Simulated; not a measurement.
Program: an electronic-structure code. Geometries: PBE0-D4/def2-TZVP. ΔE: electronic, gas phase. CCSD(T)/CBS adds triple-zeta CCSD(T) − MP2 to the extrapolated MP2 energy (def2 sets, frozen cores). DFT in def2-TZVPP. Each species was taken in one conformer, which may not be the lowest.

`F[SiH]([SiH3])[CH2][AlH2]` + `CCN` → `F[SiH2][SiH3]` + `NCC[CH2][AlH2]`  (formal exchange of groups at the Si–C bond)

```csv
level,ΔE (eV)
ωB97X-V,0.85
CCSD(T)/def2-TZVPP,0.85
```

Task: What does CCSD(T)/CBS give? (An estimate is asked.)

Result: the program gave: +0.88 eV. The listed levels differ from it by -0.03, -0.03 eV.

Largest T1 diagnostic among the species: 0.012.

In def2-TZVPP, CCSD(T) changes the Hartree–Fock value by +0.16 eV (the triples alone add +0.03 eV) and MP2 changes it by +0.18 eV. The D4 term adds +0.05 eV with B3LYP and +0.02 eV with PBE0; it sums over pairs of atoms, weighted by their polarisabilities, and B3LYP, whose exchange is more repulsive, gets the larger term.

B3LYP here is the variant with VWN-RPA as its local correlation; programs differ in this.

CCSD(T)/CBS has its own doubt, a few kJ/mol and more with outer-core shells, so smaller differences from it don't rank the levels.

Wall-clock times of runs on species here (8 to 15 atoms): PBE0-D4/def2-TZVPP single point (4 runs), 1.2 to 6 s each; CCSD(T)/def2-TZVPP single point (4 runs), 13 s to 18 min each. They ran on 2 to 4 threads of Arm Neoverse V1 (where recorded). Some hosts were shared, and the program was a development build.
